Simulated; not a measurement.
Reactions of `COB[O][GaH2]`.

Gas-phase electronic energies from the program, PBE0-D4/def2-TZVP geometries. CCSD(T)/CBS is the MP2 limit (def2-TZVPP, def2-QZVPP) plus CCSD(T) − MP2 in def2-TZVPP, frozen cores. This one scheme is used for every species, atoms too. For atomizations the MP2-based limit and the directly extrapolated one differ by several kJ/mol either way, and by 10 to 25 for some Ge, Se and Sn compounds, so smaller differences from it don't rank the levels. DFT in def2-TZVPP. B3LYP here is the variant with VWN-RPA as its local correlation; programs differ in this. Open shells (•) are unrestricted, without spin–orbit coupling. Spin–orbit coupling would lower the free atoms: a little for B, C, O; clearly for Ga. For Br, Ga outer-core shells are correlated without core-valence functions, so the limit isn't a true one: a few kJ/mol of doubt a bond, and 10 to 20 or more in all where bonds break to atoms. Scalar relativity is left out up to krypton. Each species was taken in one conformer, which may not be the lowest. Close contacts that the SMILES don't draw, and that count in the energies: Ga···O 2.19 Å in `COB[O][GaH2]`; Ga···F 2.18 Å in `FCB[O][GaH2]`.

```json
{"reaction": "`COB[O][GaH2]` → B• + C• + Ga• + 6 H• + 2 O•", "CCSD(T)/CBS(def2) (kJ/mol)": "4082"}
{"reaction": "`COB[O][GaH2]` + `CCNC` → `CC[N](C)[GaH2]` + `COBO`", "CCSD(T)/CBS(def2) (kJ/mol)": "29"}
{"reaction": "`COB[O][GaH2]` + `[SiH3][CH2][AlH][SiH3]` → `[SiH3][CH2][AlH][GaH2]` + `COBO[SiH3]`", "CCSD(T)/CBS(def2) (kJ/mol)": "-23"}
{"reaction": "`COB[O][GaH2]` + `OC(Cl)CF` → `FCB[O][GaH2]` + `COC(O)Cl`", "CCSD(T)/CBS(def2) (kJ/mol)": "?"}
{"reaction": "`COB[O][GaH2]` + NH₃ → `[NH2][GaH2]` + `COBO`", "CCSD(T)/CBS(def2) (kJ/mol)": "32"}
{"reaction": "`COB[O][GaH2]` + `[OH][AlH2]` → `[AlH2][O][GaH2]` + `COBO`", "CCSD(T)/CBS(def2) (kJ/mol)": "?"}
{"reaction": "`COB[O][GaH2]` + HBr → `COBBr` + `[OH][GaH2]`", "CCSD(T)/CBS(def2) (kJ/mol)": "66"}
{"reaction": "`COB[O][GaH2]` + H₂S → `COBS` + `[OH][GaH2]`", "CCSD(T)/CBS(def2) (kJ/mol)": "78"}
{"reaction": "`COB[O][GaH2]` → `B[O][GaH2]` + `C=O`", "CCSD(T)/CBS(def2) (kJ/mol)": "?"}
{"reaction": "`COB[O][GaH2]` + `[F][GaH][SiH3]` → `[F][GaH][GaH2]` + `COBO[SiH3]`", "CCSD(T)/CBS(def2) (kJ/mol)": "-22"}
```

**Question.** Fill in the missing values. (Estimate.)

**Answer.** Computed: `COB[O][GaH2]` + `OC(Cl)CF` → `FCB[O][GaH2]` + `COC(O)Cl`: +129.7 kJ/mol; `COB[O][GaH2]` + `[OH][AlH2]` → `[AlH2][O][GaH2]` + `COBO`: +5.7 kJ/mol; `COB[O][GaH2]` → `B[O][GaH2]` + `C=O`: +275.0 kJ/mol.

Largest T1 diagnostic: 0.016, for `B[O][GaH2]`.

Wall times of runs on species here (2 to 15 atoms): PBE0-D4/def2-TZVPP single point (23 runs), 0.25 to 6 s each on 2 to 4 threads; CCSD(T)/def2-QZVPP single point (7 runs), 4.3 to 34 s each on 2 to 4 threads, plus one NVIDIA H100 GPU for one of the runs; PBE0-D4/def2-TZVP relaxation (23 runs), 0.6 s to 2.8 min each on 2 to 4 threads; MP2/def2-QZVPP single point (16 runs), 8.5 to 42 s each on 2 to 4 threads; CCSD(T)/def2-TZVPP single point (23 runs), 0.3 s to 4.8 min each on 2 to 4 threads; PBE0-D4/def2-TZVP vibrational analysis (22 runs), 2.9 s to 3.4 min each on 2 to 4 threads. They ran on various AMD EPYC, Arm Neoverse and Intel Xeon processors (where recorded). Some hosts and some GPUs were shared, and the program was a development build.
